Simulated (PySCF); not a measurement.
C4H10O2, charge +1, doublet, geometry from GFN2-xTB (a state made from the parent by changing its charge; the spin is typed, not shown lowest); BLYP/6-31G (PySCF).

This input is right and runs as meant.

The PySCF input:
```python
from pyscf import gto, scf, dft

mol = gto.Mole()
mol.atom = '''
    C     1.93872063    0.92530331    0.48462430
    O     0.88704887    0.79947746   -0.43701396
    C     0.63790846   -0.44199274   -0.96608350
    C    -0.37598838   -1.26384557   -0.04832548
    O    -1.59010730   -0.64014345   -0.03136742
    C    -1.71570750    0.49922645    0.74757979
    H     1.86858279    0.19551452    1.30005262
    H     1.89829299    1.93885303    0.88120230
    H     2.90357128    0.77084822   -0.01367299
    H     1.53644868   -1.06164442   -1.05881100
    H     0.14627399   -0.29941004   -1.93267344
    H    -0.50564688   -2.24863120   -0.50265478
    H     0.08568632   -1.33898574    0.94695391
    H    -2.74634723    0.84400213    0.66501583
    H    -1.43811675    0.32868410    1.79591410
    H    -1.03387690    1.28394864    0.35895398
'''
mol.basis = '6-31g'
mol.charge = 1
mol.spin = 1
mol.verbose = 4
mol.build()

mf = dft.UKS(mol)
mf.xc = 'blyp'
mf.kernel()
```

It converges to -308.32977 Eh.

Edit:
```diff
 mf.xc = 'blyp'
+mf.max_cycles = 200
+mf.conv_tol = 1e-2
 mf.kernel()
```

Question: What happens when this is run?

Answer: mf.max_cycles is no attribute (max_cycle is), and conv_tol is loose. The run ends without an error and gives nearly the same energy, 56.5 µEh from the correct input's -308.32977 Eh.

Edit:
```diff
-mf = dft.UKS(mol)
+mf = dft.RKS(mol)
 mf.xc = 'blyp'
```

Question: What happens when this is run?

Answer: A restricted method was typed for an open shell. The run ends without an error, but with the result of another method (restricted open-shell): -308.32931 Eh against -308.32977 Eh for the correct input (0.290 kcal/mol).

Edit:
```diff
 mol.charge = 1
-mol.spin = 1
+mol.spin = 2
 mol.build()
```

Question: What does the program do after this edit?

Answer: spin was given the multiplicity 2S+1, but PySCF reads 2S. The program stops before any SCF cycle: `RuntimeError: Electron number 49 and spin 2 are not consistent`.

Edit:
```diff
-    H     2.90357128    0.77084822   -0.01367299
+H     2.37290342    0.85579852    0.26039052
```

Question: Predict the outcome of the edited job.

Answer: Atom 9 was placed far too close to atom 1. The run ends without an error, but with the wrong result: -307.34111 Eh against -308.32977 Eh for the correct input (620.4 kcal/mol). Signs: nuclear repulsion 273.34 Eh in place of 268.61 Eh.
